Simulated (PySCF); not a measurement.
A mixed set of molecules. Theory: PySCF, TDDFT CAM-B3LYP/def2-SVPD, vertical, gas phase, core orbitals frozen in the response. Geometries: GFN2-xTB; one conformer of each isolated species. Triplets are in the Tamm–Dancoff approximation. 'Strongest' means the level of largest summed f among the lowest 8 singlets; it needn't be the same kind of state in each.

Question: Rank by computed lowest singlet excitation energy, lowest first.
A. `F[C@@H]1CS[C@@](F)([SiH3])C1`
B. `C#C[C@@H]1S[C@]1(C)F`
C. `C=C([SiH3])OCC#N`
D. `C=CCO[SiH2]C#N`
E. `FCC1=CC=CS1`
F. `C/C=C/C=C`
G. `C=CC(=C)C(=O)Cl`
H. `CO[SiH2]/C=C\C#N`

Answer: G (4.42 eV), B (4.61 eV), A (5.34 eV), E (5.63 eV), F (5.89 eV), H (6.08 eV), C (6.61 eV), D (6.76 eV).

| SMILES | S1 (eV) | f (strongest) | HOMO (eV) | first f ≥ 0.01 (nm) | strongest (eV) | S1 mainly |
| --- | --- | --- | --- | --- | --- | --- |
| C=CC(=C)C(=O)Cl | 4.42 | 0.37 | -8.78 | 261 | 6.53 | H-1→L (88%) |
| C#C[C@@H]1S[C@]1(C)F | 4.61 | 0.10 | -8.49 | 212 | 6.15 | H→L (90%) |
| F[C@@H]1CS[C@@](F)([SiH3])C1 | 5.34 | 0.03 | -8.37 | 191 | 7.19 | H→L (73%) |
| FCc1cccs1 | 5.63 | 0.11 | -8.14 | 220 | 5.63 | H→L (95%) |
| C=C/C=C/C | 5.89 | 0.83 | -7.71 | 210 | 5.89 | H→L (98%) |
| CO[SiH2]/C=C\C#N | 6.08 | 0.29 | -9.60 | 204 | 6.08 | H→L (93%) |
| C=C([SiH3])OCC#N | 6.61 | 0.30 | -8.88 | 188 | 6.88 | H→L (84%) |
| C=CCO[SiH2]C#N | 6.76 | 0.16 | -9.17 | 164 | 7.66 | H→L (68%) |

H and L stand for HOMO and LUMO.

- `C=CC(=C)C(=O)Cl`: Löwdin shares by element: HOMO carbon 85% or more; LUMO carbon 62% or more, oxygen 17% (atoms not listed hold the other 21%).
- `C#C[C@@H]1S[C@]1(C)F`: Löwdin shares by element: HOMO sulfur 69%, carbon 18% or more; LUMO sulfur 46%, carbon 38% or more (atoms not listed hold the other 16%).
- `F[C@@H]1CS[C@@](F)([SiH3])C1`: Löwdin shares by element: HOMO sulfur 65%, carbon 18% or more, silicon 5%; LUMO sulfur 37%, silicon 18%, carbon 8% or more, hydrogen 7% or more (atoms not listed hold the other 30%).
- `FCc1cccs1`: Löwdin shares by element: HOMO carbon 81% or more (atoms not listed hold the other 19%); LUMO carbon 51% or more, sulfur 23% (atoms not listed hold the other 26%).
- `C=C/C=C/C`: Löwdin shares by element: HOMO carbon 83% or more (atoms not listed hold the other 17%); LUMO carbon 79% or more (atoms not listed hold the other 21%).
- `CO[SiH2]/C=C\C#N`: Löwdin shares by element: HOMO carbon 60% or more, nitrogen 17% (atoms not listed hold the other 23%); LUMO carbon 68% or more, nitrogen 14% (atoms not listed hold the other 18%).
- `C=C([SiH3])OCC#N`: Löwdin shares by element: HOMO carbon 61% or more, oxygen 24%, hydrogen 4% or more; LUMO carbon 38% or more, silicon 18% (atoms not listed hold the other 44%).
- `C=CCO[SiH2]C#N`: Löwdin shares by element: HOMO carbon 81% or more (atoms not listed hold the other 19%); LUMO silicon 30%, carbon 20% or more, nitrogen 18%, hydrogen 8% or more (atoms not listed hold the other 24%).

Run times: 8 timed runs behind this (TDDFT CAM-B3LYP/def2-SVPD; inputs of 12 to 16 atoms) took 17 s to 2.1 min of wall time each (median 40 s), on one thread of various Arm Neoverse and Intel Xeon processors (where recorded). Some hosts were shared, so the times are rough.
